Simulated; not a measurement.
Consider the formal exchange of groups at a B–F bond: `BOBF` + `C=C(F)[SiH3]` → `BOB[SiH3]` + `C=C(F)F`.

Program: an electronic-structure code. Geometries: PBE0-D4/def2-TZVP. ΔE: electronic, gas phase. CCSD(T)/CBS is the MP2 limit (def2-TZVPP, def2-QZVPP) plus CCSD(T) − MP2 in def2-TZVPP, frozen cores. DFT in def2-TZVPP. B3LYP here is the variant with VWN-RPA as its local correlation; programs differ in this. HSE06 is defined as in plane-wave codes. Each species was taken in one conformer, which may not be the lowest.

`BOBF`:

```xyz
7

B     0.734   -0.500   -0.853
O     0.564    0.093    0.362
B    -0.635    0.494    0.870
F    -0.629    1.053    2.062
H    -0.215   -0.700   -1.558
H     1.847   -0.798   -1.167
H    -1.667    0.358    0.284
```

`C=C(F)[SiH3]`:

Cartesian coordinates in Å:
```
C 0.586 1.248 -0.763
C -0.145 0.642 0.158
F -0.867 1.392 1.024
Si -0.310 -1.209 0.422
H 0.619 2.329 -0.841
H 1.166 0.659 -1.460
H 0.534 -1.883 -0.596
H 0.147 -1.564 1.789
H -1.729 -1.614 0.266
```

`BOB[SiH3]`:

Cartesian coordinates in Å:
```
B -1.986 -1.040 0.658
O -0.992 -0.113 0.501
B 0.153 -0.314 -0.220
Si 1.546 1.154 -0.364
H -1.880 -2.114 0.137
H -2.930 -0.725 1.319
H 0.305 -1.380 -0.758
H 2.847 0.646 0.159
H 1.187 2.396 0.371
H 1.751 1.490 -1.802
```

`C=C(F)F`:

Z-matrix (Å, degrees):
```
C
C 1 1.315
H 1 1.079 2 119.7
H 1 1.079 2 119.7 3 180.0
F 2 1.313 1 125.2 3 -180.0
F 2 1.313 1 125.2 3 0.0
```

```tsv
level	ΔE (kJ/mol)	difference from CCSD(T)/CBS
LDA (SPW92)	212.7	-26.8
PBE-D4	215.4	-24.1
revPBE-D4	216.2	-23.3
BLYP-D4	229.8	-9.7
r2SCAN-D4	227.2	-12.3
B97M-V	225.7	-13.8
PBE0-D4	219.7	-19.8
B3LYP-D4	232.3	-7.2
r2SCANh-D4	228.2	-11.3
r2SCAN0-D4	229.5	-10.0
HSE06-D4	219.7	-19.8
BHLYP-D4	238.2	-1.3
CAM-B3LYP-D4	233.4	-6.1
ωB97X-V	225.1	-14.4
ωB97M-V	233.5	-6.0
B2PLYP	237.4	-2.1
PBE-QIDH	231.2	-8.3
revPBE	213.1	-26.4
BLYP	227.4	-12.1
r2SCAN	227.1	-12.4
PBE0	218.9	-20.6
B3LYP	230.6	-8.9
r2SCANh	228.0	-11.5
HSE06	218.9	-20.6
BHLYP	237.0	-2.5
CAM-B3LYP	232.7	-6.8
RPA@PBE/def2-TZVPP	228.7	-10.8
HF/def2-SVP	235.1	-4.4
MP2/def2-SVP	240.5	1.0
CCSD/def2-SVP	231.3	-8.2
CCSD(T)/def2-SVP	230.9	-8.6
MP2/def2-TZVPP	245.3	5.8
SCS-MP2/def2-TZVPP	242.5	3.0
CCSD/def2-TZVPP	235.3	-4.2
CCSD(T)/def2-TZVPP	234.8	-4.7
HF/def2-QZVPP	241.2	1.7
MP2/def2-QZVPP	248.5	9.0
SCS-MP2/def2-QZVPP	245.8	6.3
HF/CBS(def2)	241.4	1.9
MP2/CBS(def2)	250.1	10.6
CCSD(T)/CBS	239.5	0
```

Largest T1 diagnostic among the species: 0.013.

From BLYP to BHLYP (50 % exact exchange), in def2-TZVPP and without D4, ΔE moves by +9.7 kJ/mol. At CCSD(T), def2-SVP lies −8.6 kJ/mol from the extrapolated value and def2-TZVPP −4.7 kJ/mol. Leaving LDA and LC-ωPBE aside and taking each functional with its dispersion term where it has one, the values spread over 22.8 kJ/mol, from PBE-D4 to BHLYP-D4.

CCSD(T)/CBS has its own doubt, a few kJ/mol and more with outer-core shells, so smaller differences from it don't rank the levels.

Wall-clock times of runs on species here (6 to 10 atoms): revPBE-D4/def2-TZVPP single point (4 runs), 1.4 to 2.2 s each; PBE-D4/def2-TZVPP single point (4 runs), 1.7 to 2.9 s each; HSE06-D4/def2-TZVPP single point, 3.1 s; r2SCAN-D4/def2-TZVPP single point (4 runs), 3.1 to 6 s each; wB97M-V/def2-TZVPP single point (4 runs), 6.5 to 13 s each; PBE0-D4/def2-TZVP vibrational analysis (4 runs), 52 s to 2.1 min each. They ran on 2 threads of Arm Neoverse V1 or Arm Neoverse V2 (where recorded). Some hosts were shared with other jobs. The program was a development build.
